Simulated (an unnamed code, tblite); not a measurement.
Removing and adding an electron: Cu(cat)(dadH) (C8H8CuN2O2). Total charge 0; doublet. Geometry: r2SCAN-D4/def2-SVP. The unnamed code, gas phase; energy differences of separate SCF runs; the oxidised species is a triplet (the singlet lies 0.11 eV higher at PBE0-D4/def2-TZVP); the reduced species is a triplet (the singlet lies 0.35 eV higher at PBE0-D4/def2-TZVP).

```xyz
21

Cu    0.855   -0.516   -0.793
O     0.471    1.248   -0.042
C    -0.562    1.187    0.726
C    -1.108    2.311    1.402
C    -2.206    2.148    2.230
C    -2.806    0.871    2.412
C    -2.314   -0.249    1.766
C    -1.194   -0.129    0.899
O    -0.690   -1.117    0.243
H    -0.633    3.284    1.255
H    -2.620    3.012    2.758
H    -3.675    0.780    3.072
H    -2.766   -1.237    1.892
N     1.955   -2.149   -0.945
C     2.625   -2.205   -2.071
C     2.664   -0.981   -2.826
N     1.761   -0.089   -2.495
H     1.836   -3.050   -0.478
H     3.127   -3.114   -2.430
H     3.408   -0.821   -3.619
H     1.872    0.817   -2.955
```

The xTB rows come from tblite. Single mean-field runs in def2-TZVP are fitted with def2-universal-jkfit. HOMO above LUMO, or a gap near zero within one spin, warns that the state may not be the lowest or that an electron is smeared out. At PBE-D4/def2-TZVP a singlet of charge 1 lies 0.53 eV below the triplet at the same geometry. At PBE-D4/def2-TZVP a singlet of charge -1 lies 0.38 eV below the triplet, each at its own geometry.

| level | −HOMO (eV) | vertical IE (eV) | −LUMO (eV) | vertical EA (eV) | HOMO–LUMO gap (eV) | IE − EA (eV) | remarks |
| --- | --- | --- | --- | --- | --- | --- | --- |
| GFN1-xTB | – | 12.52 | – | 6.76 | – | 5.76 | – |
| GFN2-xTB | – | 12.15 | – | 6.28 | – | 5.88 | – |
| PBE-D4/def2-TZVP | 4.60 | 7.00 | 3.60 | 1.46 | 1.00 | 5.54 | HOMO above zero (-1 triplet), gap within one spin near zero (+1 triplet), lower spin may lie lower (+1 triplet), lower spin may lie lower (-1 triplet) |
| r2SCAN-D4/def2-TZVP | 4.58 | 6.92 | 3.36 | 1.57 | 1.22 | 5.35 | HOMO above zero (-1 triplet), gap within one spin near zero (+1 triplet), lower spin may lie lower (+1 triplet), spin-contaminated (⟨S²⟩ 1.02) (doublet) |

Run but left out: PBE0-D4/def2-TZVP (doublet: ⟨S²⟩ 1.33, where a pure state has 0.75).   A HOMO above zero means that the electron is unbound at that level or that self-interaction error raises the level; the energy of removing that electron tells which. HOMO and LUMO are the levels of the spin that leaves or enters (xTB has no such levels and no spin-polarisation term). Other spin states of the ions may lie lower, which would lower the ionisation energy or raise the affinity. Raw xTB energy differences between charge states are shifted by several eV; the methods need an empirical correction for them. Sets without diffuse functions give affinities that are too small.

Wall times with 21 atoms in the input: r2SCAN-D4/def2-TZVP single point in the unnamed code (3 runs), 11 to 14 s each on one NVIDIA H100 GPU, with 2 threads; PBE-D4/def2-TZVP single point in the unnamed code (3 runs), 8.6 to 15 s each on one NVIDIA H100 GPU, with 2 threads. They ran on 2 threads of AMD EPYC 7R13, plus one NVIDIA H100 GPU. Each time covers all that its run computed. The hosts and some GPUs were shared, so the times are rough. The unnamed code was a development build.
